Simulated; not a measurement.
Reactions of C2H6FNZn (`C[N](C)[Zn][F]`).

Program: an electronic-structure code. Geometries: PBE0-D4/def2-TZVP. ΔE: electronic, gas phase. CCSD(T)/CBS is the MP2 limit (def2-TZVPP, def2-QZVPP) plus CCSD(T) − MP2 in def2-TZVPP, frozen cores. This one scheme is used for every species, atoms too. For atomizations the MP2-based limit and the directly extrapolated one differ by several kJ/mol either way, and by 10 to 25 for some Ge, Se and Sn compounds, so smaller differences from it don't rank the levels. Functionals use def2-TZVPP. Open shells (•) are unrestricted, without spin–orbit coupling. Spin–orbit coupling would lower the free atoms: a little for C, F. Bonds to Br, Zn are less sure, by a few kJ/mol each and by 10 to 20 or more in all where they break to atoms, as the def2 sets lack core-valence functions. Scalar relativity is left out up to krypton. One conformer a species, not always the lowest.

```
                                                   reaction  CCSD(T)/CBS(def2) (kJ/mol)
                 `C[N](C)[Zn][F]` + H₂ → `[F][ZnH]` + `CNC`                         -26
           `C[N](C)[Zn][F]` + HCl → `C[N](C)[Zn][Cl]` + H–F                           ?
       `C[N](C)[Zn][F]` → 2 C• + F• + 6 H• + N• + Zn (atom)                        3800
                     `C[N](C)[Zn][F]` → `[F][ZnH]` + `C=NC`                         102
           `C[N](C)[Zn][F]` + CH₃OH → `C[O][Zn][F]` + `CNC`                         -22
`C[N](C)[Zn][F]` + `O[SiH3]` → `C[N](C)[Zn][O][SiH3]` + H–F                           6
    `C[N](C)[Zn][F]` + `OB(O)O` → `OB(O)[O][Zn][F]` + `CNC`                           ?
           `C[N](C)[Zn][F]` + HBr → `C[N](C)[Zn][Br]` + H–F                         -84
          `C[N](C)[Zn][F]` + NH₃ → `C[N](C)[Zn][NH2]` + H–F                          55
               `C[N](C)[Zn][F]` + H₂ → `C[N](C)[ZnH]` + H–F                           ?
```

(1) Fill in the missing values. (An estimate is asked.)

Largest T1 diagnostic: 0.018, for `[F][ZnH]`.

Results:

(1) Computed: `C[N](C)[Zn][F]` + HCl → `C[N](C)[Zn][Cl]` + H–F: -66.4 kJ/mol; `C[N](C)[Zn][F]` + `OB(O)O` → `OB(O)[O][Zn][F]` + `CNC`: -31.0 kJ/mol; `C[N](C)[Zn][F]` + H₂ → `C[N](C)[ZnH]` + H–F: +49.3 kJ/mol.

Wall times of runs on species here (2 to 15 atoms): PBE0-D4/def2-TZVPP single point (19 runs), 0.05 to 9.6 s each on 2 to 8 threads, plus one NVIDIA H100 GPU for 2 of the runs; CCSD(T)/def2-QZVPP single point (7 runs), 0.15 to 87 s each on 2 threads, plus one NVIDIA H100 GPU for one of the runs; MP2/def2-QZVPP single point (3 runs), 4.3 to 12 s each on 2 threads; PBE0-D4/def2-TZVP vibrational analysis (17 runs), 0.15 s to 6.3 min each on 2 to 8 threads, plus one NVIDIA H100 GPU for 2 of the runs. They ran on various AMD EPYC and Arm Neoverse processors (where recorded). Some hosts and some GPUs were shared, so the times are rough. The program was a development build.
